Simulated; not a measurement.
Reaction (ligand exchange at the Si–C bond): `FC(F)([SiH3])Cl` + `C[SiH](N)[AlH2]` → `C[SiH]([AlH2])N[SiH3]` + `FC(F)Cl`

Gas-phase electronic energies from the program, PBE0-D4/def2-TZVP geometries. CBS: MP2 limit from def2 TZ/QZ plus the TZ coupled-cluster correction, frozen cores. Functionals use def2-TZVPP. One conformer a species, not always the lowest. Close contacts that the SMILES don't draw, and that count in the energies: H···Al 2.00 Å in `C[SiH]([AlH2])N[SiH3]`.

`FC(F)([SiH3])Cl`:

Cartesian coordinates in Å:
```
F -1.404 -0.592 -1.163
C -0.581 -0.715 -0.103
F 0.042 -1.902 -0.232
Si 0.668 0.746 0.013
Cl -1.584 -0.776 1.371
H -0.125 1.988 0.147
H 1.515 0.502 1.201
H 1.471 0.748 -1.234
```

`C[SiH](N)[AlH2]`:

```xyz
12

C    -1.622   -0.406    0.472
Si   -0.102    0.488   -0.196
N     0.850    1.311    0.993
Al    1.424   -1.015   -1.412
H    -1.349   -1.206    1.165
H    -2.277    0.291    1.003
H    -2.199   -0.848   -0.346
H    -0.626    1.546   -1.115
H     1.539    0.809    1.527
H     0.471    2.079    1.524
H     1.087   -1.579   -2.863
H     2.805   -1.469   -0.753
```

`C[SiH]([AlH2])N[SiH3]`:

Z-matrix (Å, degrees):
```
C
Si 1 1.876
H 1 1.094 2 111.2
H 1 1.092 2 111.2 3 120.8
H 1 1.094 2 110.3 3 -119.2
Al 2 2.469 1 117.8 3 -168.3
N 2 1.764 1 109.5 3 -58.1
H 2 1.498 1 106.3 3 59.6
H 6 1.593 2 119.1 1 21.8
H 6 1.592 2 121.2 1 -150.7
Si 7 1.701 2 120.5 1 -132.4
H 7 1.011 2 120.1 1 55.2
H 11 1.486 7 116.9 2 -94.7
H 11 1.486 7 114.0 2 136.6
H 11 1.527 7 106.1 2 21.0
```

`FC(F)Cl`:

```xyz
5

F    -0.214    0.347   -1.286
C     0.090    0.065   -0.018
F    -0.327    1.075    0.747
Cl   -0.717   -1.424    0.470
H     1.168   -0.063    0.088
```

```csv
species,ωB97M-V energy (Eh)
`FC(F)([SiH3])Cl`,-989.29301
`C[SiH](N)[AlH2]`,-629.56285
`C[SiH]([AlH2])N[SiH3]`,-920.26848
`FC(F)Cl`,-698.62521
```

Work out ΔE.

ΔE = (-920.26848) + (-698.62521) − (-989.29301) − (-629.56285) = -0.03783 Eh = -23.7 kcal/mol. CCSD(T)/CBS gives -23.8 kcal/mol.

Largest T1 diagnostic among the species: 0.012.

From PBE to PBE0 (25 % exact exchange), in def2-TZVPP and without D4, ΔE moves by −1.9 kcal/mol. In def2-TZVPP, CCSD(T) changes the Hartree–Fock value by −1.2 kcal/mol (the triples alone add −0.1 kcal/mol) and MP2 changes it by −2.1 kcal/mol.

Wall times of runs on species here (5 to 15 atoms): PBE0-D4/def2-TZVPP single point (4 runs), 1.6 to 3 s each on 2 to 4 threads, plus one NVIDIA H100 GPU for one of the runs; wB97M-V/def2-TZVPP single point (4 runs), 6.5 to 13 s each on 2 to 4 threads, plus one NVIDIA H100 GPU for one of the runs; PBE0-D4/def2-TZVP relaxation (4 runs), 13 to 94 s each on 2 to 4 threads, plus one NVIDIA H100 GPU for one of the runs; CCSD(T)/def2-TZVPP single point (4 runs), 5.5 s to 1.8 min each on 2 to 4 threads, plus one NVIDIA H100 GPU for one of the runs. They ran on AMD EPYC 7R13 or Arm Neoverse V1 (where recorded). Some hosts and some GPUs were shared with other jobs. The program was a development build.
